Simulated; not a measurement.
PBE against PBE0 for CH8Si3 (SMILES C1[SiH2][SiH2][SiH2]1), multiplicity 1. Each level is taken at its own relaxed geometries (where no basis is named, def2-TZVP; DFT functionals carry a dispersion term only where D3 is named).

The structure compared is the lowest at PBE0 among those that both levels reach and that pass the checks made (modes over 15 cm⁻¹, clear bonding, no singlet with degenerate open orbitals and, where defined, T1 under 0.022 for singlets or 0.03 for open shells and <S²> within 0.1 of the pure value). Its geometry at PBE0:

```xyz
12

C      1.3164     0.0170     0.3149
Si     0.1633    -1.4326    -0.1014
Si    -1.6805     0.0072     0.1321
Si     0.1634     1.4133    -0.2556
H      2.3147    -0.0068    -0.1243
H      1.4218     0.0760     1.4039
H      0.3195    -2.6453     0.7494
H      0.3338    -1.8333    -1.5262
H     -2.8395    -0.0430    -0.7964
H     -2.1666     0.0834     1.5385
H      0.3195     2.7108     0.4593
H      0.3339     1.6577    -1.7153
```
Charge 0, spin multiplicity 1.

```json
[
 {"quantity": "planar-ring C2v saddle (ring-puckering mode) above the puckered Cs minimum (kcal/mol)", "PBE": "1.0", "PBE0": "1.1", "PBE − PBE0": "-0.1"},
 {"quantity": "mean C–H bond (Å)", "PBE": "1.100", "PBE0": "1.093", "PBE − PBE0": "+0.007"},
 {"quantity": "mean C–Si bond (Å)", "PBE": "1.911", "PBE0": "1.899", "PBE − PBE0": "+0.012"},
 {"quantity": "mean Si–H bond (Å)", "PBE": "1.499", "PBE0": "1.489", "PBE − PBE0": "+0.010"},
 {"quantity": "mean Si–Si bond (Å)", "PBE": "2.361", "PBE0": "2.351", "PBE − PBE0": "+0.010"},
 {"quantity": "highest mode (cm⁻¹)", "PBE": "3056", "PBE0": "3139", "PBE − PBE0": "-83"},
 {"quantity": "harmonic zero-point energy (kcal/mol)", "PBE": "47.09", "PBE0": "48.62", "PBE − PBE0": "-1.54"}
]
```

Energy differences are electronic, without zero-point terms. The ab initio and DFT runs are restricted. Only some starts were tried; other isomers or loose complexes may lie lower. Modes are matched by rank, not by symmetry. 

PBE0 is itself an approximate functional, so these are differences between two approximations. Differences are taken before rounding.
Bonds are judged by distance (1.2 times the sum of covalent radii, 1.32 for bridging hydrogen, 1.5 where pieces are held stiffly; atoms across a flat four-ring of two O, N, S or halogen bridges, and doubly bridged s-block atoms, are not joined).
